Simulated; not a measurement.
Valence configurations of Po+. Calculated with a radial shooting solver on a logarithmic mesh with Libxc functionals: Dirac Kohn-Sham, PBEsol, spin-unpolarised, spherical densities, point nucleus; open shells fill j = l - 1/2 first. Energies are relative to [Hg] 6p3; eigenvalues in eV.

[
 {"valence": "[Hg] 6p3", "E (eV)": "0.000", "e(4f5/2)": "-183.58", "e(4f7/2)": "-177.60", "e(5d3/2)": "-42.878", "e(5d5/2)": "-39.429", "e(6p1/2)": "-14.637"},
 {"valence": "[Xe] 4f14 5d10 6s1.5 6p3.5", "E (eV)": "6.325", "e(4f5/2)": "-184.60", "e(4f7/2)": "-178.63", "e(5d3/2)": "-43.825", "e(5d5/2)": "-40.364", "e(6p1/2)": "-15.142"},
 {"valence": "[Xe] 4f14 5d10 6s1 6p4", "E (eV)": "12.742", "e(4f5/2)": "-185.61", "e(4f7/2)": "-179.63", "e(5d3/2)": "-44.750", "e(5d5/2)": "-41.277", "e(6p1/2)": "-15.629"},
 {"valence": "[Xe] 4f14 5d9.5 6s2 6p3.5", "E (eV)": "14.226", "e(4f5/2)": "-186.94", "e(4f7/2)": "-180.96", "e(5d3/2)": "-45.405", "e(5d5/2)": "-41.885", "e(6p1/2)": "-15.516"},
 {"valence": "[Xe] 4f14 5d10 6p5", "E (eV)": "25.844", "e(4f5/2)": "-187.57", "e(4f7/2)": "-181.59", "e(5d3/2)": "-46.539", "e(5d5/2)": "-43.042", "e(6p1/2)": "-16.556"},
 {"valence": "[Xe] 4f14 5d9 6s2 6p4", "E (eV)": "29.335", "e(4f5/2)": "-190.30", "e(4f7/2)": "-184.32", "e(5d3/2)": "-47.906", "e(5d5/2)": "-44.316", "e(6p1/2)": "-16.370"},
 {"valence": "[Xe] 4f14 5d8 6s2 6p5", "E (eV)": "62.198", "e(4f5/2)": "-197.06", "e(4f7/2)": "-191.08", "e(5d3/2)": "-52.848", "e(5d5/2)": "-49.117", "e(6p1/2)": "-18.023"},
 {"valence": "[Xe] 4f13 5d10 6s2 6p4", "E (eV)": "175.55", "e(4f5/2)": "-204.93", "e(4f7/2)": "-198.79", "e(5d3/2)": "-50.100", "e(5d5/2)": "-46.310", "e(6p1/2)": "-16.523"},
 {"valence": "[Xe] 4f13 5d9 6s2 6p5", "E (eV)": "210.37", "e(4f5/2)": "-211.82", "e(4f7/2)": "-205.67", "e(5d3/2)": "-55.170", "e(5d5/2)": "-51.239", "e(6p1/2)": "-18.201"}
]

NIST lists [Hg] 6p3 as the ground configuration; this level of theory agrees among the configurations tried. The energies are those of spherical spin-averaged densities, not of single terms.

Cost: 9 timed runs behind this needed 0.24 to 0.25 s of wall time each (median 0.25 s), on one thread of Arm Neoverse N1. The hosts were shared with other jobs.
